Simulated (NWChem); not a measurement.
System: C2H4O2Si; SMILES C1=CO[SiH2]O1

Excerpt of the output:

```
             Northwest Computational Chemistry Package (NWChem) 7.3.0
             --------------------------------------------------------

 C2V symmetry detected

                             Geometry "geometry" -> ""
                             -------------------------

 Output coordinates in angstroms (scale by  1.889725989 to convert to a.u.)

  No.       Tag          Charge          X              Y              Z
 ---- ---------------- ---------- -------------- -------------- --------------
    1 C                    6.0000     0.00000000    -0.66963200     1.26134452
    2 C                    6.0000     0.00000000     0.66963200     1.26134452
    3 O                    8.0000     0.00000000     1.25329300     0.01603952
    4 Si                  14.0000     0.00000000     0.00000000    -1.12158348
    5 O                    8.0000     0.00000000    -1.25329300     0.01603952
    6 H                    1.0000     0.00000000    -1.33981800     2.11990252
    7 H                    1.0000     0.00000000     1.33981800     2.11990252
    8 H                    1.0000    -1.22414300     0.00000000    -1.96520148
    9 H                    1.0000     1.22414300     0.00000000    -1.96520148

 Effective nuclear repulsion energy (a.u.)     233.1831959677

      Symmetry information
      --------------------

 Group name             C2v
 Group number             16
 Group order               4
 No. of unique centers     5

                                 NWChem DFT Module
                                 -----------------

 Summary of "ao basis" -> "ao basis" (spherical)
 ------------------------------------------------------------------------------
       Tag                 Description            Shells   Functions and Types
 ---------------- ------------------------------  ------  ---------------------
 C                         def2-tzvp                11       31   5s3p2d1f
 O                         def2-tzvp                11       31   5s3p2d1f
 Si                        def2-tzvp                13       37   5s5p2d1f
 H                         def2-tzvp                 4        6   3s1p

      Symmetry analysis of basis
      --------------------------

        a1         68
        a2         25
        b1         35
        b2         57

            General Information
            -------------------
          SCF calculation type: DFT
          Wavefunction type:  closed shell.
          No. of atoms     :     9
          No. of electrons :    46
           Alpha electrons :    23
            Beta electrons :    23
          Charge           :     0
          Spin multiplicity:     1
          Use of symmetry is: on ; symmetry adaption is: on
          Maximum number of iterations: 150
          AO basis - number of functions:   185
                     number of shells:    73
          Convergence on energy requested:  1.00D-06
          Convergence on density requested:  1.00D-05
          Convergence on gradient requested:  5.00D-04

              XC Information
              --------------
                      r^2SCAN Method XC Functional
               r^2SCAN metaGGA Exchange Functional  1.000
                     r^2SCAN Correlation Potential  1.000

             Grid Information
             ----------------
          Grid used for XC integration:  medium
          Radial quadrature: Mura-Knowles
          Angular quadrature: Lebedev.
          Tag              B.-S. Rad. Rad. Pts. Rad. Cut. Ang. Pts.
          ---              ---------- --------- --------- ---------
          C                   0.70       49          11.0       434
          O                   0.60       49          10.0       434
          Si                  1.10       88          11.0       590
          H                   0.35       45          12.0       434
          Grid pruning is: on
          Number of quadrature shells:   276
          Spatial weights used:  Erf1

      Superposition of Atomic Density Guess
      -------------------------------------

 Sum of atomic energies:        -515.74591820

      Non-variational initial energy
      ------------------------------

 Total energy =    -518.189721
 1-e energy   =   -1173.198132
 2-e energy   =     421.825215
 HOMO         =      -0.235399
 LUMO         =       0.032220

      Symmetry analysis of molecular orbitals - initial
      -------------------------------------------------

  Numbering of irreducible representations:

     1 a1          2 a2          3 b1          4 b2

  Orbital symmetries:

     1 a1          2 a1          3 b2          4 a1          5 b2
     6 a1          7 a1          8 b1          9 b2         10 a1
    11 b2         12 a1         13 b2         14 a1         15 a1
    16 b1         17 a1         18 b2         19 a2         20 b2
    21 a1         22 b1         23 b1         24 b2         25 a2
    26 a1         27 a1         28 a1         29 b2         30 a1
    31 b1         32 b1         33 a1

------------------------------------------------------------
EAF file 0: "./job.aoints.0" size=218628096 bytes
------------------------------------------------------------
               write      read    awrite     aread      wait
               -----      ----    ------     -----      ----
     calls:      417         0         0         0         0
   data(b): 2.19e+08  0.00e+00  0.00e+00  0.00e+00
   time(s): 0.00e+00  0.00e+00  0.00e+00  0.00e+00  0.00e+00
rate(mb/s): 0.00e+00  0.00e+00
------------------------------------------------------------

     ---------------------------------------------
      Total Density - Mulliken Population Analysis
     ---------------------------------------------

    Atom       Charge   Shell Charges
 -----------   ------   -------------------------------------------------------
    1 C    6     5.95   0.86  1.12  0.55  0.61  0.09  1.12  1.15  0.34  0.03  0.08  0.01
    2 C    6     5.95   0.86  1.12  0.55  0.61  0.09  1.12  1.15  0.34  0.03  0.08  0.01
    3 O    8     8.64   0.79  1.18  0.59  0.96  0.24  1.97  2.17  0.71  0.00  0.02  0.00
    4 Si  14    13.04   2.00  0.59  1.39  0.81  0.39  4.10  1.73  0.47  0.94  0.24  0.16  0.15  0.06
    5 O    8     8.64   0.79  1.18  0.59  0.96  0.24  1.97  2.17  0.71  0.00  0.02  0.00
    6 H    1     0.83   0.24  0.45  0.13  0.02
    7 H    1     0.83   0.24  0.45  0.13  0.02
    8 H    1     1.05   0.23  0.54  0.28  0.01
    9 H    1     1.05   0.23  0.54  0.28  0.01

   convergence    iter        energy       DeltaE   RMS-Dens  Diis-err
 ---------------- ----- ----------------- --------- --------- ---------
 d= 0,ls=0.0,diis     1   -518.4665939132 -7.52D+02  5.61D-03  1.07D+00
 d= 0,ls=0.0,diis     2   -518.3668645374  9.97D-02  3.93D-03  2.01D+00
 d= 0,ls=0.0,diis     3   -518.5423906755 -1.76D-01  9.05D-04  1.50D-01
 d= 0,ls=0.0,diis     4   -518.5547935594 -1.24D-02  2.78D-04  3.65D-03
 d= 0,ls=0.0,diis     5   -518.5551770998 -3.84D-04  6.67D-05  2.96D-04
  Resetting Diis
 d= 0,ls=0.0,diis     6   -518.5552133069 -3.62D-05  6.84D-06  1.75D-06
 d= 0,ls=0.0,diis     7   -518.5552135070 -2.00D-07  2.61D-06  1.57D-07

         Total DFT energy =     -518.555213506984
      One electron energy =    -1176.898753673127
           Coulomb energy =      475.569979586850
    Exchange-Corr. energy =      -50.409635388398
 Nuclear repulsion energy =      233.183195967691

 Numeric. integr. density =       46.000014328943

                  Occupations of the irreducible representations
                  ----------------------------------------------

                     irrep           alpha         beta
                     --------     --------     --------
                     a1               11.0         11.0
                     a2                1.0          1.0
                     b1                4.0          4.0
                     b2                7.0          7.0

                       DFT Final Molecular Orbital Analysis
                       ------------------------------------

 Vector   21  Occ=2.000000D+00  E=-3.250358D-01  Symmetry=b2
              MO Center=  4.6D-15, -1.3D-12,  6.9D-02, r^2= 2.5D+00
   Bfn.  Coefficient  Atom+Function         Bfn.  Coefficient  Atom+Function
  ----- ------------  ---------------      ----- ------------  ---------------
    69      0.321518  3 O  py               137      0.321518  5 O  py
    72      0.274027  3 O  py               140      0.274027  5 O  py
    75      0.161870  3 O  py               143      0.161870  5 O  py
   109     -0.124802  4 Si py                 4      0.102578  1 C  s
    35     -0.102578  2 C  s                 67      0.092191  3 O  s

 Vector   22  Occ=2.000000D+00  E=-3.245967D-01  Symmetry=a1
              MO Center= -5.8D-13,  1.3D-12,  4.8D-01, r^2= 3.1D+00
   Bfn.  Coefficient  Atom+Function         Bfn.  Coefficient  Atom+Function
  ----- ------------  ---------------      ----- ------------  ---------------
    69      0.228477  3 O  py               137     -0.228477  5 O  py
     7      0.197845  1 C  py                38     -0.197845  2 C  py
    72      0.196181  3 O  py               140     -0.196181  5 O  py
   110     -0.163001  4 Si pz               163     -0.134080  6 H  s
   169     -0.134080  7 H  s                 10      0.130269  1 C  py

 Vector   23  Occ=2.000000D+00  E=-1.898289D-01  Symmetry=b1
              MO Center= -9.6D-16, -8.1D-15,  7.0D-01, r^2= 2.6D+00
   Bfn.  Coefficient  Atom+Function         Bfn.  Coefficient  Atom+Function
  ----- ------------  ---------------      ----- ------------  ---------------
     6      0.241928  1 C  px                37      0.241928  2 C  px
     9      0.228604  1 C  px                40      0.228604  2 C  px
    68     -0.220470  3 O  px               136     -0.220470  5 O  px
    71     -0.189916  3 O  px               139     -0.189916  5 O  px
    74     -0.165456  3 O  px               142     -0.165456  5 O  px

 Vector   24  Occ=0.000000D+00  E=-2.035439D-02  Symmetry=b2
              MO Center=  2.0D-15, -4.1D-14, -1.5D+00, r^2= 3.5D+00
   Bfn.  Coefficient  Atom+Function         Bfn.  Coefficient  Atom+Function
  ----- ------------  ---------------      ----- ------------  ---------------
   112      0.807069  4 Si py                 5      0.643320  1 C  s
    36     -0.643320  2 C  s                 14     -0.352585  1 C  pz
    45      0.352585  2 C  pz               109      0.352592  4 Si py
    13      0.312640  1 C  py                44      0.312640  2 C  py
   164      0.291347  6 H  s                170     -0.291347  7 H  s

 Vector   25  Occ=0.000000D+00  E= 3.379431D-03  Symmetry=a2
              MO Center=  6.4D-16,  5.3D-15,  1.2D+00, r^2= 2.4D+00
   Bfn.  Coefficient  Atom+Function         Bfn.  Coefficient  Atom+Function
  ----- ------------  ---------------      ----- ------------  ---------------
    12      0.550478  1 C  px                43     -0.550478  2 C  px
     9      0.327341  1 C  px                40     -0.327341  2 C  px
     6      0.319982  1 C  px                37     -0.319982  2 C  px
    74      0.176811  3 O  px               142     -0.176811  5 O  px
    68      0.131884  3 O  px               136     -0.131884  5 O  px

 Vector   26  Occ=0.000000D+00  E= 1.984512D-02  Symmetry=a1
              MO Center= -1.3D-14, -1.3D-14, -1.2D+00, r^2= 4.3D+00
   Bfn.  Coefficient  Atom+Function         Bfn.  Coefficient  Atom+Function
  ----- ------------  ---------------      ----- ------------  ---------------
   113      1.400327  4 Si pz                67     -0.555490  3 O  s
   135     -0.555490  5 O  s                176      0.523033  8 H  s
   182      0.523033  9 H  s                110      0.354402  4 Si pz
    98      0.318638  4 Si s                 13     -0.146803  1 C  py
    44      0.146803  2 C  py                75      0.137678  3 O  py

------------------------------------------------------------
EAF file 0: "./job.aoints.0" size=277872640 bytes
------------------------------------------------------------
               write      read    awrite     aread      wait
               -----      ----    ------     -----      ----
     calls:      530         6         0      3174      3174
   data(b): 2.78e+08  3.15e+06  0.00e+00  1.66e+09
   time(s): 0.00e+00  0.00e+00  0.00e+00  0.00e+00  0.00e+00
rate(mb/s): 0.00e+00  0.00e+00
------------------------------------------------------------

     ---------------------------------------------
      Total Density - Mulliken Population Analysis
     ---------------------------------------------

    Atom       Charge   Shell Charges
 -----------   ------   -------------------------------------------------------
    1 C    6     6.01   0.86  1.12  0.53  0.58  0.09  1.28  1.15  0.29  0.03  0.09  0.01
    2 C    6     6.01   0.86  1.12  0.53  0.58  0.09  1.28  1.15  0.29  0.03  0.09  0.01
    3 O    8     8.39   0.79  1.18  0.59  0.93  0.31  1.89  1.98  0.70  0.00  0.03  0.00
    4 Si  14    13.38   2.00  0.57  1.39  0.85  0.29  4.13  1.69  0.58  1.14  0.16  0.24  0.25  0.08
    5 O    8     8.39   0.79  1.18  0.59  0.93  0.31  1.89  1.98  0.70  0.00  0.03  0.00
    6 H    1     0.87   0.27  0.48  0.09  0.02
    7 H    1     0.87   0.27  0.48  0.09  0.02
    8 H    1     1.04   0.25  0.55  0.24  0.01
    9 H    1     1.04   0.25  0.55  0.24  0.01

     -------------------------------------------
      Total Density - Lowdin Population Analysis
     -------------------------------------------

    Atom       Charge   Shell Charges
 -----------   ------   -------------------------------------------------------
    1 C    6     6.31   0.91  1.03  0.36  0.33  0.17  1.10  1.26  0.53  0.04  0.48  0.08
    2 C    6     6.31   0.91  1.03  0.36  0.33  0.17  1.10  1.26  0.53  0.04  0.48  0.08
    3 O    8     7.90   0.87  1.09  0.52  0.55  0.28  1.74  1.88  0.88  0.00  0.07  0.00
    4 Si  14    13.76   2.00  0.84  1.09  0.50  0.30  3.85  1.87  0.68  1.01  0.45  0.26  0.63  0.29
    5 O    8     7.90   0.87  1.09  0.52  0.55  0.28  1.74  1.88  0.88  0.00  0.07  0.00
    6 H    1     0.87   0.25  0.39  0.16  0.06
    7 H    1     0.87   0.25  0.39  0.16  0.06
    8 H    1     1.05   0.25  0.48  0.29  0.02
    9 H    1     1.05   0.25  0.48  0.29  0.02

     Multipole analysis of the density
     ---------------------------------

     L   x y z        total         alpha         beta         nuclear
     -   - - -        -----         -----         ----         -------
     0   0 0 0     -0.000000    -23.000000    -23.000000     46.000000

     1   1 0 0      0.000000      0.000000      0.000000      0.000000
     1   0 1 0     -0.000000     -0.000000     -0.000000      0.000000
     1   0 0 1     -0.026452     -0.013226     -0.013226      0.000000

     2   2 0 0    -28.029826    -19.366246    -19.366246     10.702666
     2   1 1 0     -0.000000     -0.000000     -0.000000      0.000000
     2   1 0 1      0.000000      0.000000      0.000000      0.000000
     2   0 2 0    -28.516731    -75.150372    -75.150372    121.784014
     2   0 1 1     -0.000000     -0.000000     -0.000000      0.000000
     2   0 0 2    -22.976359   -106.870051   -106.870051    190.763743
```

Level: r2SCAN/def2-TZVP. All runs use the structure optimised with PBE0/def2-SVP.

Task: Write an input that gives this output.

Result: Several could match; the one computed here: the input that was run:
```
start job
memory heap 200 mb stack 900 mb global 1100 mb
geometry units angstroms noautoz
  C      0.000000    -0.669632     1.271891
  C      0.000000     0.669632     1.271891
  O      0.000000     1.253293     0.026586
  Si     0.000000     0.000000    -1.111037
  O      0.000000    -1.253293     0.026586
  H      0.000000    -1.339818     2.130449
  H      0.000000     1.339818     2.130449
  H     -1.224143     0.000000    -1.954655
  H      1.224143     0.000000    -1.954655
end
basis spherical
  * library def2-tzvp
end
dft
  xc r2scan
  iterations 150
  semidirect filesize 400000000
  mulliken
end
task dft energy
```
